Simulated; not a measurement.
Problem. Rf IV, configuration [Hg] 5f14 6p5.75 7s1 6f0.25 (fractional occupations, a model configuration). Method: scalar-relativistic Kohn-Sham, XLYP, spin-unpolarised, spherical densities, finite nucleus; Fermi nuclear charge, rms radius 5.95 fm (estimated from 0.836 A^(1/3) + 0.57 fm); computed with a radial shooting solver on a logarithmic mesh with Libxc functionals. Some entries of the table are withheld. Estimate them.

orbital  occ.  eigenvalue (eV)  r(max) (bohr)  <r^2> (bohr^2)
1s          2        -157696.4       0.006352       0.0001811
2s          2        -31014.18        0.03947        0.002660
2p          6        -24446.13        0.03521        0.002576
3s          2        -8149.577         0.1129         0.01713
3p          6        -6374.609         0.1190         0.01949
3d         10        -5120.496        0.09803         0.01645
4s          2        -2242.686         0.2503         0.07716
4p          6        -1666.166         0.2739         0.09385
4d         10        -1188.194         0.2764          0.1013
4f         14        -717.4868         0.2349         0.09405
5s          2        -554.2100         0.5050          0.3083
5p          6        -366.9288         0.5695          0.4037
5d         10              (1)         0.6317          0.5373
6s          2        -107.5274          1.045             (2)
6p       5.75              (3)          1.274           2.290
5f         14         -47.8220         0.7412           1.037
7s          1         -29.1507          2.448           7.952
6d          0         -28.2219          1.762           5.010
7p          0         -20.2116          3.161           13.07
6f       0.25         -10.8962          3.874           22.07

Solution. 
(1) 5d eigenvalue (eV): -199.9355
(2) 6s <r^2> (bohr^2): 1.440
(3) 6p eigenvalue (eV): -63.0846

Time and hardware: the calculation behind this needed 0.16 s of wall time on one thread (processor not recorded).
